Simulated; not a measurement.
Results of a calculation; reference values are marked as such.
All-electron atom: Cu in [Ar] 3d9 4s1 4d1 (not the ground configuration).

Level of theory: scalar-relativistic Kohn-Sham, SCAN, spin-polarised, spherical densities, finite nucleus; open shells are filled with parallel spins first; meta-GGA in the generalised Kohn-Sham scheme; Fermi nuclear charge, rms radius 3.8823 fm (a radial shooting solver on a logarithmic mesh with Libxc functionals).

Energy parts (hartree):
total: -1654.91853
kinetic: 1679.61077
electron-nucleus: -3973.69129
Hartree: 706.74442
exchange-correlation: -67.58244

Orbitals (lengths in bohr, moments of r in powers of bohr; <r^-3> diverges for s and p1/2; r(90%) holds 90 % of the orbital's charge):
| orbital | occ. | eigenvalue (hartree) | <r^2> | r(90%) | <1/r> | <r^-3> |
|---|---|---|---|---|---|---|
| 1s up | 1 | -326.7158 | 0.003659 | 0.0932 | 29.15 | - |
| 1s down | 1 | -326.7135 | 0.003659 | 0.0932 | 29.15 | - |
| 2s up | 1 | -39.90312 | 0.06510 | 0.364 | 6.344 | - |
| 2s down | 1 | -39.87435 | 0.06504 | 0.363 | 6.347 | - |
| 2p up | 3 | -34.42558 | 0.05228 | 0.337 | 6.210 | 706.3 |
| 2p down | 3 | -34.40323 | 0.05222 | 0.337 | 6.212 | 707.0 |
| 3s up | 1 | -4.81865 | 0.5794 | 1.06 | 2.004 | - |
| 3s down | 1 | -4.76491 | 0.5803 | 1.06 | 2.000 | - |
| 3p up | 3 | -3.18774 | 0.6539 | 1.15 | 1.851 | 90.29 |
| 3p down | 3 | -3.13351 | 0.6538 | 1.15 | 1.848 | 89.85 |
| 3d up | 5 | -0.60982 | 1.187 | 1.65 | 1.444 | 8.183 |
| 3d down | 4 | -0.54991 | 1.162 | 1.63 | 1.448 | 8.215 |
| 4s up | 1 | -0.42340 | 6.847 | 3.67 | 0.5307 | - |
| 4d up | 1 | -0.02552 | 115.2 | 15.2 | 0.1222 | 0.03362 |

The highest occupied level is 4d up at -0.694 eV. The density falls to 0.001 e/bohr^3 at r = 3.75 bohr. The electron density at the nucleus is 2.239e+04 e/bohr^3 (large components only). Summed over all electrons, <r^2> = 138.2 bohr^2, which gives a Langevin (diamagnetic) susceptibility term of -109 x 10^-6 cm^3/mol. Spin moment in Bohr magnetons: 3. The spin density at the nucleus is 10.47 e/bohr^3 (1s 0.10, 2s -0.84, 3s 0.74, 4s 10.47).

Empty levels of this run are not shown, since the potential may be unsettled where no density lies.

The run behind this needed 0.28 s on one thread of Arm Neoverse N1. The host was shared with other jobs, which can slow a run.
